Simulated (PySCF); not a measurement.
HF$_{2}$, charge -1, singlet, at a GFN2-xTB geometry (in this run its highest filled SCF level lies above zero, so its values depend strongly on the basis, on diffuse functions most of all). Base run: TPSS/def2-SV(P) (PySCF).

The PySCF input:
```python
from pyscf import gto, scf, dft

mol = gto.Mole()
mol.atom = '''
    F    -0.000000   -0.000000   -1.140698
    H     0.000000    0.000000    0.000000
    F     0.000000    0.000000    1.140698
'''
mol.basis = 'def2-sv(p)'
mol.charge = -1
mol.spin = 0
mol.verbose = 5
mol.build()

mf = dft.RKS(mol)
mf.xc = 'tpss'
mf.kernel()
```

Variants of this job, named by their change:

```tsv
change	ΔE vs base (mEh)	fitting functions
base	0.000	-
auxbasis = def2-universal-jfit	-0.115	109
auxbasis = cc-pvtz-ri	-0.164	192
auxbasis = def2-universal-jkfit	-0.043	172
auxbasis = def2-tzvp-ri	-0.217	167
auxbasis = def2-svp-ri	-10.379	110
auxbasis = cc-pvtz-jkfit	-0.073	188
auxbasis = even-tempered beta=3.0	-0.306	175
auxbasis = autoaux	-0.085	231
auxbasis = even-tempered beta=2.0	-0.216	249
```

A fitting set is made for a task (jfit for Coulomb, jkfit for Coulomb and exchange, ri for correlation) and for a family of orbital bases.
